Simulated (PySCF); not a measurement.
Species: C₅H₁₆N₂OSi₂.
Numbering: `[CH3:1][Si:2]([CH3:3])([CH3:4])[O:5][SiH:6]1[NH:7][CH2:8][CH2:9][NH:10]1`

Structure used (PBE0-D3(BJ)/def2-SVP), in Å, numbered top down from 1:
```xyz
26
C5H16N2OSi2 angstrom
C     -1.9315    1.8700   -0.2169
Si    -1.6612    0.0176   -0.3007
C     -3.1725   -0.8592   -0.9698
C     -1.2015   -0.6412    1.3944
O     -0.4137   -0.2929   -1.3814
Si     1.2342   -0.1676   -1.3222
N      2.0960   -1.3725   -0.4298
C      2.5952   -0.8514    0.8299
C      2.8430    0.6421    0.6030
N      1.7747    1.1052   -0.2678
H     -1.0099    2.3618    0.1312
H     -2.1900    2.2782   -1.2065
H     -2.7446    2.1262    0.4810
H     -3.4141   -0.5009   -1.9826
H     -3.0018   -1.9455   -1.0289
H     -4.0509   -0.6863   -0.3279
H     -0.3376   -0.0888    1.7950
H     -0.9330   -1.7082    1.3447
H     -2.0369   -0.5324    2.1045
H      1.6316   -0.0860   -2.7527
H      1.9165   -2.3670   -0.4672
H      3.5332   -1.3458    1.1355
H      1.8727   -0.9840    1.6609
H      3.8456    0.7805    0.1499
H      2.8443    1.1765    1.5686
H      1.8302    2.0768   -0.5467
```

Definitions: NICS(0) = −σiso at the ring centroid; NICS(1) = −σiso and NICS(1)zz = −σzz at ±1 Å along the ring normal z. Level: GIAO PBE0/pcSseg-1 (PySCF, non-relativistic, gas phase) on the PBE0-D3(BJ)/def2-SVP geometry, one conformer.

Ring bond lengths (Å), with Mayer bond orders in brackets: Si6–N7 1.729 (1.00), N7–C8 1.452 (0.98), C8–C9 1.531 (1.04), C9–N10 1.454 (0.97), N10–Si6 1.739 (0.90).

Q: What do the NICS probes read (ppm)?

A: 
```csv
ring,type,NICS(0),"NICS(1), two faces","NICS(1)zz, two faces",rms pucker (Å),"centre to ring atoms, mean (Å)"
Si6–N7–C8–C9–N10,5-membered ring with 2 N and Si; formal bonds all single,-7.7,-3.2 / -2.8,-4.4 / -4.9,0.15,1.33
```

Q: What can be read from them?

A: 
- Si6–N7–C8–C9–N10: mean NICS(1)zz -4.6 ppm, shielded. Si6, C8, C9 have four or more neighbours, and the NICS criterion for π rings isn't applied.

Q: What are the shieldings of the ring atoms and their hydrogens in the same run (means over atoms taken as equivalent)?

A: 
| atoms | environment | σ isotropic (ppm) | principal values of the symmetric part, first atom (ppm) |
| --- | --- | --- | --- |
| Si6 | oxygen-bound silicon | 386.8 | 369.1, 389.4, 402.0 |
| N7 (×2) | silicon-bound nitrogen | 221.8 | 198.2, 206.4, 264.1 |
| C8 (×2) | sp3 carbon bound to nitrogen | 138.9 | 126.4, 132.1, 160.4 |
| H20 | Si–H hydrogen | 26.37 | 21.6, 24.3, 33.2 |
| H21 (×2) | N–H hydrogen | 30.77 | 23.8, 27.0, 41.4 |
| H22 (×2) | methylene hydrogen | 28.20 | 23.8, 25.7, 35.5 |
| H23 (×2) | methylene hydrogen | 28.05 | 23.3, 27.0, 33.6 |

Q: How do the values depend on the level or the medium?

A: 
```csv
level,"NICS(0), Si6–N7–C8–C9–N10","mean NICS(1)zz, Si6–N7–C8–C9–N10"
"PBE0/pcSseg-1, gas",-7.7,-4.6
"WP04/pcSseg-1, gas",-7.5,-3.8
```

The geometry is the same throughout.

Wall-clock times with 26 atoms in the input: PBE0/pcSseg-1 NMR shielding, 99 s; WP04/pcSseg-1 NMR shielding, 2.1 min. They ran on one thread of Arm Neoverse V1. Each time covers all that its run computed. The hosts were shared with other jobs.
